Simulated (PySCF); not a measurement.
Isomers of C2H11FN2Si2, one GFN2-xTB conformer each. Single-point energies are computed at PBE0/pcSseg-1 (PySCF, gas phase, no added dispersion term), electronic only.

```tsv
SMILES	GFN2-xTB relative energy (kcal/mol)
NCC[SiH2]N[SiH2]F	23.5
NCCN[SiH2][SiH2]F	44.3
CN(C)[Si@H](F)N[SiH3]	0.0
```

Conformers: `[NH2:1][CH2:2][CH2:3][SiH2:4][NH:5][SiH2:6][F:7]` with H–N1–C2–C3 54° and -64°, N1–C2–C3–Si4 58°, C2–C3–Si4–N5 169°, C3–Si4–N5–Si6 178°, Si4–N5–Si6–F7 -179°; `[NH2:1][CH2:2][CH2:3][NH:4][SiH2:5][SiH2:6][F:7]` with H–N1–C2–C3 62° and -55°, N1–C2–C3–N4 59°, C2–C3–N4–Si5 -139°, C3–N4–Si5–Si6 169°, N4–Si5–Si6–F7 171°; `[CH3:1][N:2]([CH3:3])[Si@H:4]([F:5])[NH:6][SiH3:7]` with C1–N2–Si4–F5 170°, N2–Si4–N6–Si7 -177°.

Question: What does PBE0/pcSseg-1 give for the same structures?

Answer: 
```json
{"SMILES": "CN(C)[Si@H](F)N[SiH3]", "PBE0/pcSseg-1 E (Eh)": "-870.66754", "PBE0/pcSseg-1 (kcal/mol)": "0.0", "GFN2-xTB (kcal/mol)": "0.0", "point group": "C1"}
{"SMILES": "NCC[SiH2]N[SiH2]F", "PBE0/pcSseg-1 E (Eh)": "-870.64485", "PBE0/pcSseg-1 (kcal/mol)": "14.2", "GFN2-xTB (kcal/mol)": "23.5", "point group": "C1"}
{"SMILES": "NCCN[SiH2][SiH2]F", "PBE0/pcSseg-1 E (Eh)": "-870.59809", "PBE0/pcSseg-1 (kcal/mol)": "43.6", "GFN2-xTB (kcal/mol)": "44.3", "point group": "C1"}
```

Both levels put the same isomer lowest; measured from each level's own lowest isomer, the values differ by up to 9.3 kcal/mol (NCC[SiH2]N[SiH2]F: 23.5 against 14.2). As drawn, the highest has an Si–Si bond, which the lowest lacks.

Question: Which frontier levels, dipoles and rotational constants go with these structures?

Answer: 
| SMILES | HOMO (eV, PBE0/pcSseg-1) | LUMO (eV) | dipole (D) | A, B, C (MHz) |
| --- | --- | --- | --- | --- |
| CN(C)[Si@H](F)N[SiH3] | -6.63 | 0.47 | 2.17 | 3244, 986.5, 798.2 |
| NCC[SiH2]N[SiH2]F | -6.99 | 0.00 | 0.62 | 6653, 559.6, 534.3 |
| NCCN[SiH2][SiH2]F | -6.72 | -1.00 | 1.98 | 4177, 639.4, 597.4 |

Cost: 3 timed runs behind this (PBE0/pcSseg-1 NMR shielding; inputs of 18 atoms) took 26 to 65 s of wall time each, on one thread of Arm Neoverse N1 (where recorded). Some hosts were shared with other jobs.
